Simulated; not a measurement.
The numbers below are computed, except where a source is named.
Correlation energies from several functionals, in hartree. Species: S12+ [He] 2s2; Gd3+ [Xe] 4f7. Level of theory: non-relativistic Kohn-Sham, r2SCAN, spin-polarised, spherical densities, point nucleus; meta-GGA in the generalised Kohn-Sham scheme (a radial shooting solver on a logarithmic mesh with Libxc functionals). Every spin shell is full or empty, so the densities are truly spherical. Functionals are evaluated on that one density, not self-consistently.

| functional | S12+ | Gd3+ |
|---|---|---|
| PW92 | -0.38812 | -6.1722 |
| VWN5 | -0.38990 | -6.1986 |
| PZ | -0.38775 | -6.1648 |
| Wigner | -0.21630 | -3.2262 |
| Chachiyo | -0.38288 | -6.0901 |
| LYP | -0.13601 | -3.2241 |
| PW91 | -0.13368 | -3.7969 |
| OP (B88) | -0.15523 | -3.1519 |
| TPSS | -0.11040 | -3.5223 |
| revTPSS | -0.11416 | -3.5559 |
| SCAN | -0.11343 | -3.5428 |
| r2SCAN | -0.11384 | -3.5592 |
| B95 | -0.16869 | -4.3611 |
| Tao-Mo | -0.086610 | -3.4263 |

Time and hardware: of two timed runs behind this, the shorter needed 0.12 s of wall time and the longer 0.35 s, on one thread of Arm Neoverse N1. The hosts were shared with other jobs, which can slow a run.
